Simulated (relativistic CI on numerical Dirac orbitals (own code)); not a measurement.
One change at a time: Bk7+

Base calculation: Dirac-Coulomb-Breit CI, KLI orbitals optimised for each configuration, model QED (radiative potential, 1s self-energy scaled to tabulated hydrogen-like ionisation energies), unscaled Slater integrals.

CI space (outside the closed core [Xe] 4f14 5d10): 5f⁴6s²6p⁶, 5f⁶6s²6p⁴, 5f²6s²6p⁶6d², 5f³6s²6p⁶6d, 5f³6s²6p⁶7s, 5f³6s²6p⁶5g, 5f⁶6s6p⁵, 5f⁵6s6p⁶, 5f²6s²6p⁶6d7s, 5f²6s²6p⁶7s², 5f²6s²6p⁶7s7p. Levels of other configurations are missing.

Variants: (1) only the first 3 configurations. Shifts of the energy above 5f⁴6s²6p⁶ ⁵I4, in cm⁻¹, for the lowest level and the first level of each name with at least 55 % of one term (blank where a level changes its place among those of its configuration and J or its character, or is not in the variant):

| Level | Base | Δ(1) |
| --- | --- | --- |
| 5f⁴6s²6p⁶ ⁵I4 | 0.0 | 0.0 |
| 5f⁴6s²6p⁶ ⁵I5 | 8230.2 | -0.2 |
| 5f⁴6s²6p⁶ ⁵I6 | 14976.4 | -0.2 |
| 5f⁴6s²6p⁶ ⁵I7 | 20097.8 | -0.2 |
| 5f⁴6s²6p⁶ ⁵F1 | 20535.0 | -0.2 |
| 5f⁴6s²6p⁶ ⁵F3 | 24164.0 | 0.0 |
| 5f⁴6s²6p⁶ ⁵G2 | 25636.9 | -0.2 |
| 5f⁴6s²6p⁶ ³K6 | 29236.1 | -0.2 |
| 5f⁴6s²6p⁶ ⁵F4 | 32432.0 | 0.0 |
| 5f⁴6s²6p⁶ ⁵G4 | 37278.0 | 0.0 |
| 5f⁴6s²6p⁶ ³P1 | 41114.1 | -0.2 |
| 5f⁴6s²6p⁶ ³I5 | 43208.3 | -0.2 |
| 5f⁴6s²6p⁶ ³L8 | 43889.4 | -0.3 |
| 5f⁴6s²6p⁶ ³M9 | 44447.5 | -0.3 |
| 5f⁴6s²6p⁶ ³P0 | 45140.5 | -0.1 |
| 5f⁴6s²6p⁶ ⁵D1 | 45432.6 | +0.3 |
| 5f⁴6s²6p⁶ ⁵D2 | 50432.7 | -0.1 |
| 5f⁴6s²6p⁶ ³I7 | 51232.3 | -0.3 |
| 5f⁴6s²6p⁶ ³M10 | 53402.0 | -0.3 |
| 5f⁴6s²6p⁶ ³F3 | 56068.1 | +0.2 |
| 5f⁴6s²6p⁶ ³L9 | 57340.6 | -0.3 |

At this charge configurations can still be misplaced by up to about 7 % of their energy. Terms inside the open d or f shell come out 10 to 20 % too wide with unscaled integrals. Levels and lines within the n = 5 or 6 shells can be off by up to 10 % or somewhat more, and those that change n by about 2 %, since core polarisation is missing.

LS names give the leading component of a level, which can be under half, so a name can repeat, a term be missing and a line seem to break the LS rules.

Timing: of two timed runs behind this, the shorter needed 17 s of wall time and the longer 40 s, on one thread (processor not recorded).
